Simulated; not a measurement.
Bond length: PBE against PBE0 for 6 species with Cl–Sb bonds (Å; each level at its own relaxed geometries; where no basis is named, def2-TZVP with def2 ECPs; DFT functionals carry a dispersion term only where D3 is named).

| species | quantity | PBE |
|---|---|---|
| [SbCl2]+, singlet | mean Cl–Sb bond | 2.281 |
| [SbCl4]+, singlet | mean Cl–Sb bond | 2.266 |
| SbCl3, singlet | mean Cl–Sb bond | 2.365 |
| SbF2Cl, singlet | mean Cl–Sb bond | 2.350 |
| SbCl5, singlet | mean Cl–Sb bond | 2.352 |
| SbFCl2, singlet | mean Cl–Sb bond | 2.357 |

Q: In which direction, and by how much, should these PBE values differ from PBE0?

A: Over these rows PBE lies above PBE0 in 6 and below it in 0. Mean signed difference +0.030 Å (median +0.029), mean absolute 0.030 Å. Range: +0.029 ([SbCl2]+, singlet) to +0.033 (SbCl5, singlet); nearest: [SbCl2]+, singlet; SbCl3, singlet; SbF2Cl, singlet; SbFCl2, singlet.

```tsv
species	quantity	PBE	PBE0	PBE − PBE0
[SbCl2]+, singlet	mean Cl–Sb bond	2.281	2.252	+0.029
SbCl3, singlet	mean Cl–Sb bond	2.365	2.335	+0.029
SbF2Cl, singlet	mean Cl–Sb bond	2.350	2.321	+0.029
SbFCl2, singlet	mean Cl–Sb bond	2.357	2.328	+0.029
[SbCl4]+, singlet	mean Cl–Sb bond	2.266	2.236	+0.030
SbCl5, singlet	mean Cl–Sb bond	2.352	2.319	+0.033
```

PBE0 is itself an approximate functional, so these are differences between two approximations. How the rows were picked: each rests on the lowest structure that PBE0 found for a species, here main-group singlets alone whose bonds of this kind lie within 0.06 Å of each other, and only if it has the bonds drawn (isomer and cluster sets apart). 6 such values of this class stand on points that pass the checks (modes over 15 cm⁻¹, clear bonding, no singlet with degenerate open orbitals and, where defined, T1 under 0.022 for singlets or 0.03 for open shells and <S²> within 0.1 of the pure value); species with a large T1 in CCSD(T) are not taken. For 6 of them PBE reaches like points (same bonds, angles within 12°, torsions within 30°, angle sums at three-coordinate atoms within 8°) that pass too. All of them are shown. Differences are taken before rounding.

[SbCl2]+, singlet, [SbCl4]+, singlet, SbCl5, singlet: Spin–orbit coupling is left out, which matters for heavy atoms.
